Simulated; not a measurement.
Task: Predict a relaxed structure of GaCl2Me (CH3Cl2Ga), charge 0, singlet, at r2SCAN-D4/def2-SVP.

Result: 
Cartesian coordinates in Å:
```
Ga 0.160 0.876 0.277
Cl 2.038 1.515 1.099
Cl -1.293 2.448 0.112
C -0.183 -0.949 -0.282
H 0.187 -1.078 -1.312
H -1.261 -1.160 -0.265
H 0.352 -1.653 0.371
```
 This is one stationary point.

Run time: the r2SCAN-D4/def2-SVP relaxation behind this (7 atoms in its input) needed 10 s of wall time on 4 threads of Arm Neoverse V2. The host was shared, so the time is rough. The program was a development build.
